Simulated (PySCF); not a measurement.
Cost against size for one kind of job: PySCF 2.14.0, delta-SCF UKS SCAN, pcX-2 on the ionised atom, pcseg-1 elsewhere, spin-free X2C. Hardware: one thread of an Arm Neoverse V1 (shared host). Other jobs ran on the host; a repeat could differ by tens of per cent or more. Peak memory is the resident size of the whole Python process, interpreter and libraries included.

| species (SMILES) | atoms | electrons | basis functions | SCF cycles | core holes | wall time | peak memory |
| --- | --- | --- | --- | --- | --- | --- | --- |
| FCC1=C(F)CC1 | 13 | 54 | 159 | 131 | 7 | 62 s | 0.61 GiB |
| C=C[C@H](F)C(=C)F | 13 | 54 | 159 | 143 | 7 | ? | ? |
| C[C@H]1C=CC1(F)F | 13 | 54 | 159 | 136 | 7 | 69 s | 0.59 GiB |
| C=C=CC(C)(F)F | 13 | 54 | 159 | 121 | 6 | 51 s | 0.58 GiB |
| C=[CH][GeH2][S]C | 13 | 74 | 169 | 85 | 5 | 34 s | 0.59 GiB |
| CC(=C=O)[SiH](Cl)Cl | 11 | 78 | 172 | 134 | 8 | ? | ? |
| FB(F)[SiH2]C#C[SiH3] | 12 | 68 | 173 | 148 | 8 | ? | ? |

Question: Estimate the withheld figures.

Answer: `C=C[C@H](F)C(=C)F`: 65 s, 0.61 GiB; `CC(=C=O)[SiH](Cl)Cl`: 68 s, 0.62 GiB; `FB(F)[SiH2]C#C[SiH3]`: 52 s, 0.73 GiB.
